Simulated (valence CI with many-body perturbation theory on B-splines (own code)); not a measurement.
A CI+MBPT run for Lr LV

Calculated by relativistic CI+MBPT: three valence electrons over a frozen Dirac-Fock core [Kr] 4d10, a basis of 8 s, 8 p, 9 d, 9 f, 6 g, 3 h, 2 i functions for each j, with the one-electron correlation potential Σ1 (screened to all orders), the two-electron term Σ2, the three-electron term Σ3, Breit, model QED; selected single and double excitations, second order for the rest (own B-spline code, finite nucleus).

Command, and the settings that its task file holds:

```sh
python run_cv.py task.json out
```

```
atom Lr  Z=103  mass_number=266  rms_radius_fm=5.9465
core [Kr] 4d10
valence 4f3
avg = 1
basis = L
breit = 1
cap = 40000
capref = 1200
cscale = 1
de = 0.0
dress = 0
eps = 2e-08
h = 0.27
hh = 1
l2 = 3
lcore = 6
maxit = 60
n2 = 5
natural = 1
nlev = 60
nno = [5, 5, 6, 7, 5, 3, 2]
nroot = 26
nsp = [3, 3, 3, 2, 1, 0, 0]
pt2 = 1
qed = 1
rpa = 1
s1 = 1
s2 = 1
s3 = 1
screen = 1
tol = 2e-05
```

It took 97 s on 1 thread of Arm Neoverse V1, with other jobs on the host.

Log. The first blocks belong to the next ion, which gives the ionisation energy. Fields: 2J, parity (1 odd), roots, reference size, generating configurations, candidates as configurations/state functions, variational space P, stored matrix elements, Davidson steps; e2 is the range of second-order energies in hartree. The first line gives the box (bohr), its intervals, the orbitals and the steps of their self-consistent field. Window is the range of levels sought, series limit the energy at which the first omitted orbital would enter, core excitation an estimate of the first excitation out of the core, left out the lowest levels not solved, and shifts from estimates the range by which levels moved from their first estimate, all in cm⁻¹.

```
rmax 2.7 intervals 56 orbitals 82 references ['4f3', '4f2 5s', '4f2 5p', '4f2 5d', '4f 5s2'] scf 3 t 1.7
2J=8 par=0 roots 2 ref 30 generators 2 cand 1186/1186 P 735/735 nnz 0 it 0
2J=8 par=0 roots 2 ref 30 generators 2 cand 481/481 P 969/969 nnz 0 it 0
   second order: generators 6 cand 247/247 e2 -0.00000 -0.00000
2J=4 par=0 roots 2 ref 45 generators 3 cand 1145/1145 P 783/783 nnz 0 it 0
2J=4 par=0 roots 2 ref 45 generators 3 cand 407/407 P 1009/1009 nnz 0 it 0
   second order: generators 4 cand 181/181 e2 -0.00000 -0.00000
2J=0 par=0 roots 2 ref 17 generators 2 cand 331/331 P 341/341 nnz 0 it 0
2J=0 par=0 roots 2 ref 17 generators 2 cand 7/7 P 348/348 nnz 0 it 0
   second order: generators 2 cand 0/0 e2 -0.00000 -0.00000
reference levels 686, estimated 41, window 882202 1/cm; series limit 15017921, core excitation 2940197
2J=9 par=1 roots 7 ref 55 generators 4 cand 2797/9672 P 1810/7043 nnz 1.3e+07 it 5
2J=9 par=1 roots 7 ref 55 generators 4 cand 1508/5184 P 2510/9575 nnz 2.4e+07 it 5
   second order: generators 4 cand 808/2652 e2 -0.00001 -0.00000
2J=3 par=1 roots 6 ref 49 generators 4 cand 2392/6212 P 1861/5223 nnz 7.3e+06 it 4
2J=3 par=1 roots 6 ref 49 generators 4 cand 1367/3537 P 2445/6828 nnz 1.2e+07 it 4
   second order: generators 4 cand 783/1932 e2 -0.00001 -0.00000
2J=5 par=1 roots 7 ref 62 generators 4 cand 2769/8922 P 1895/6902 nnz 1.3e+07 it 4
2J=5 par=1 roots 7 ref 62 generators 4 cand 1479/4581 P 2545/9057 nnz 2.1e+07 it 4
   second order: generators 5 cand 2457/8094 e2 -0.00001 -0.00001
2J=11 par=1 roots 5 ref 42 generators 3 cand 2547/8169 P 1572/5963 nnz 1e+07 it 5
2J=11 par=1 roots 5 ref 42 generators 3 cand 1528/4746 P 2203/8152 nnz 1.8e+07 it 4
   second order: generators 3 cand 897/2557 e2 -0.00001 -0.00000
2J=13 par=1 roots 3 ref 26 generators 2 cand 2052/6007 P 1335/4506 nnz 5.7e+06 it 4
2J=13 par=1 roots 3 ref 26 generators 2 cand 1403/4027 P 1903/6322 nnz 1.1e+07 it 4
   second order: generators 2 cand 835/2211 e2 -0.00001 -0.00000
2J=7 par=1 roots 7 ref 64 generators 3 cand 2869/10064 P 1807/7261 nnz 1.4e+07 it 5
2J=7 par=1 roots 7 ref 64 generators 3 cand 1582/5366 P 2525/9796 nnz 2.5e+07 it 4
   second order: generators 5 cand 4097/14743 e2 -0.00001 -0.00001
2J=15 par=1 roots 3 ref 16 generators 3 cand 1424/3720 P 1223/3725 nnz 4e+06 it 3
2J=15 par=1 roots 3 ref 16 generators 3 cand 1018/2511 P 1626/4911 nnz 6.9e+06 it 4
   second order: generators 3 cand 615/1325 e2 -0.00000 -0.00000
2J=1 par=1 roots 2 ref 26 generators 2 cand 1823/2975 P 1465/2566 nnz 1.8e+06 it 4
2J=1 par=1 roots 2 ref 26 generators 2 cand 1359/2176 P 1962/3439 nnz 3.2e+06 it 4
   second order: generators 2 cand 862/1303 e2 -0.00001 -0.00000
2J=17 par=1 roots 1 ref 6 generators 1 cand 1139/2660 P 795/2199 nnz 0 it 4
2J=17 par=1 roots 1 ref 6 generators 1 cand 892/1959 P 1058/2882 nnz 2.5e+06 it 4
   second order: generators 1 cand 629/1276 e2 -0.00000 -0.00000
left out: unestimated 4863382, estimated none, shifts from estimates -7 to 10
operators 4.9
```

The Davidson iterations converged.

The last digits are not significant, and no measured levels were compared; by estimate large intervals hold to a few tenths of a per cent, small ones and those within an open d or f shell to about a per cent. Core correlation moves these levels by up to 9100 cm⁻¹, and in measured spectra 5 to 20 % of such shifts remained as error; rates that hang on mixing are uncertain with them. Only levels of the ground parity were solved; by the run's estimate the other parity begins above the list, which can be wrong where configurations are misplaced.

- Valence energy: -355.0369 hartree
- Ionisation energy: 3130.5 eV (NIST: 3060 ± 150 eV (theoretical))
- Reference configurations for the orbitals: 4f3, 4f2 5s, 4f2 5p, 4f2 5d, 4f 5s2
- Radial orbitals: 82
- Box radius: 2.715 bohr
- Largest variational space: 9796
- Lowest levels: (4f5/2^3) J=9/2 0, (4f5/2^3) J=3/2 70833, (4f5/2^3) J=5/2 117000, (4f5/2^2 4f7/2) J=11/2 [a] 209250, (4f5/2^2 4f7/2) J=9/2 [a] 245610, (4f5/2^2 4f7/2) J=13/2 271490, (4f5/2^2 4f7/2) J=5/2 [a] 273070, (4f5/2^2 4f7/2) J=3/2 [a] 275740, (4f5/2^2 4f7/2) J=7/2 [a] 276530, (4f5/2^2 4f7/2) J=15/2 304320, (4f5/2^2 4f7/2) J=7/2 [b] 309390, (4f5/2^2 4f7/2) J=5/2 [b] 329680, (4f5/2^2 4f7/2) J=1/2 329710, (4f5/2^2 4f7/2) J=3/2 [b] 330730 cm⁻¹

Levels are named by their leading jj configuration (3d3/2^4 stands for four electrons in 3d with j = 3/2), which in mixed levels can hold well under half, so a name can repeat and another be missing. Letters in brackets count levels of one name in rising energy.
